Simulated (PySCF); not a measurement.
Isomers of C2H12Ge2OSi side by side.

PySCF, wB97X-D/def2-SVPD, density fitting, gas phase; each molecule at its own PBE0-D3(BJ)/def2-SVP geometry, one conformer. Singlet excitations by full TDDFT with frozen cores and triplets by Tamm–Dancoff TDDFT. 

Torsions of the conformers computed, which needn't be the lowest (atom-mapped SMILES):
- `[CH3:1][C@@H:2]([GeH3:3])[GeH2:4][O:5][SiH3:6]`: C1–C2–Ge4–O5 -164°, C2–Ge4–O5–Si6 -69°
- `[CH3:1][Ge@H:2]([CH2:3][SiH3:4])[O:5][GeH3:6]`: C1–Ge2–C3–Si4 -35°, C1–Ge2–O5–Ge6 67°
- `[CH3:1][O:2][CH2:3][GeH2:4][GeH2:5][SiH3:6]`: C1–O2–C3–Ge4 -179°, O2–C3–Ge4–Ge5 -8°, C3–Ge4–Ge5–Si6 -40°
- `[CH3:1][CH2:2][O:3][GeH2:4][GeH2:5][SiH3:6]`: C1–C2–O3–Ge4 180°, C2–O3–Ge4–Ge5 -178°, O3–Ge4–Ge5–Si6 -2°
- `[CH3:1][C@@H:2]([SiH3:3])[GeH2:4][O:5][GeH3:6]`: C1–C2–Ge4–O5 -151°, C2–Ge4–O5–Ge6 -94°
- `[CH3:1][CH2:2][O:3][Ge@H:4]([SiH3:5])[GeH3:6]`: C1–C2–O3–Ge4 178°, C2–O3–Ge4–Si5 -179°
- `[CH3:1][CH2:2][O:3][SiH2:4][GeH2:5][GeH3:6]`: C1–C2–O3–Si4 176°, C2–O3–Si4–Ge5 -175°, O3–Si4–Ge5–Ge6 3°

Reference: `C[C@@H]([GeH3])[GeH2][O][SiH3]`, with HOMO energy -9.74 eV, LUMO energy 1.52 eV, lowest singlet excitation 6.87 eV, lowest triplet excitation 6.60 eV, mean polarisability 114.7 au and dipole moment 1.89 D.

Changes against it:

| molecule | Δ electronic energy (kcal/mol) | Δ HOMO energy (eV) | Δ LUMO energy (eV) | Δ lowest singlet excitation (eV) | Δ lowest triplet excitation (eV) | Δ mean polarisability (au) | Δ dipole moment (D) |
| --- | --- | --- | --- | --- | --- | --- | --- |
| CC[O][GeH2][GeH2][SiH3] | +16.2 | +0.27 | -0.32 | -0.43 | -0.79 | +11.4 | -0.91 |
| C[C@@H]([SiH3])[GeH2][O][GeH3] | +10.5 | +0.13 | -0.09 | -0.29 | -0.34 | +0.6 | -0.35 |
| CC[O][Ge@H]([SiH3])[GeH3] | +17.0 | +0.60 | -0.34 | -0.98 | -1.19 | +12.9 | -1.07 |
| CCO[SiH2][GeH2][GeH3] | +4.5 | +0.40 | -0.36 | -0.53 | -0.93 | +11.1 | -0.54 |

Rows whose labels were lost:

```csv
row,Δ electronic energy (kcal/mol),Δ HOMO energy (eV),Δ LUMO energy (eV),Δ lowest singlet excitation (eV),Δ lowest triplet excitation (eV),Δ mean polarisability (au),Δ dipole moment (D)
P,+37.3,+0.52,0.00,-0.13,-0.58,+12.3,+0.14
Q,-0.4,+0.04,+0.14,-0.05,-0.14,-1.1,-0.87
```

Which row belongs to which of `[CH3][Ge@H]([CH2][SiH3])[O][GeH3]` and `CO[CH2][GeH2][GeH2][SiH3]`?

P = `CO[CH2][GeH2][GeH2][SiH3]` and Q = `[CH3][Ge@H]([CH2][SiH3])[O][GeH3]`. P and Q are told apart most clearly by the electronic energy (+37.3 against -0.4 kcal/mol).

The pairwise dispersion term of wB97X-D wasn't added to the energies; at a given geometry it leaves orbitals and properties as they are.

Cost: 7 timed runs behind this (TDDFT wB97X-D/def2-SVPD; inputs of 18 atoms) took 5.3 to 16 min of wall time each (median 8.6 min), on one thread of various Arm Neoverse processors. The hosts were shared, so the times are rough.
